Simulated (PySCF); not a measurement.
## Dipole response of Rn (radon, neutral)

[Rn], closed-shell 1S. Computed with PySCF 2.14 in aug-cc-pVQZ-PP with one added diffuse shell each of s, p, d, f, g type with ECP60MDF (8s8p6d4f3g, 117 functions), with a scalar-relativistic core potential. Coupled (time-dependent) response in atomic units; α is the mean over directions.

```tsv
method	mean α (bohr³)	C₆ (like pair)	S(−4)
revPBE	35.83	440.2	235.2
```

S(−4) is the Cauchy moment in α(ω) = α(0) + S(−4) ω² + …

Reference α: 35 ± 2 bohr³ (recommended; Schwerdtfeger and Nagle, table of static dipole polarizabilities (2023 update)). Published C₆: 408.0 (Gould and Bucko (2016)).

α(iu) at revPBE:

```json
{"u (hartree)": "0", "α(iu) (bohr³)": "35.83"}
{"u (hartree)": "0.0500", "α(iu) (bohr³)": "35.26"}
{"u (hartree)": "0.100", "α(iu) (bohr³)": "33.68"}
{"u (hartree)": "0.200", "α(iu) (bohr³)": "28.89"}
{"u (hartree)": "0.300", "α(iu) (bohr³)": "23.84"}
{"u (hartree)": "0.500", "α(iu) (bohr³)": "16.06"}
{"u (hartree)": "0.750", "α(iu) (bohr³)": "10.40"}
{"u (hartree)": "1.00", "α(iu) (bohr³)": "7.277"}
{"u (hartree)": "1.50", "α(iu) (bohr³)": "4.229"}
{"u (hartree)": "2.00", "α(iu) (bohr³)": "2.838"}
{"u (hartree)": "3.00", "α(iu) (bohr³)": "1.586"}
{"u (hartree)": "5.00", "α(iu) (bohr³)": "0.7168"}
```

A single London oscillator, α(iu) = α/(1 + u²/ω²), gives C₆ = (3/4) ω α². Matching the computed C₆ needs ω = 4 × 440.2 / (3 × 35.83²) = 0.457 hartree.

Energies and moments cover only the electrons outside the core potential. Spin-orbit coupling, which splits the p, d and f shells strongly at this Z, is absent.
